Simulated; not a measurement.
U II, configuration [Rn] 5f3 7s2 (the NIST ground configuration). All-electron calculation, scalar-relativistic Kohn-Sham, r2SCAN, spin-unpolarised, spherical densities, finite nucleus; meta-GGA in the generalised Kohn-Sham scheme; Fermi nuclear charge, rms radius 5.8571 fm. Program: a radial shooting solver on a logarithmic mesh with Libxc functionals.

Radial electron density D(r) = 4 pi r^2 rho(r):

```
   r/bohr * D(r) (the largest magnitude, 179, reaches the edge; | marks zero)
0.0006411 |   *
0.0008759 |     *
 0.001206 |        *
 0.001661 |            *
 0.002269 |                 *
 0.003125 |                        *
 0.004269 |                               *
  0.00588 |                                     *
 0.008032 |                                        *
  0.01106 |                                      *
  0.01523 |                                   *
  0.02081 |                                    *
  0.02866 |                                             *
  0.03915 |                                                      *
  0.05392 |                                                  *
  0.07425 |                                           *
   0.1014 |                                                  *
   0.1397 |                                                *
   0.1908 |                                 *
   0.2628 |                                    *
   0.3619 |                               *
   0.4945 |               *
   0.6809 |           *
   0.9303 |       *
    1.281 |   *
     1.75 | *
     2.41 |*
    3.319 *
    4.535 *
    6.245 *
    8.531 *
```

D(r) has 4 maxima, at r = 0.00856, 0.0424, 0.118, 0.292 bohr, and minima at 0.0173, 0.0748, 0.208 bohr, inside which lie 1.84, 10.85, 30.06 electrons.

Timing: the run behind this took 0.15 s of wall time on one thread (processor not recorded).
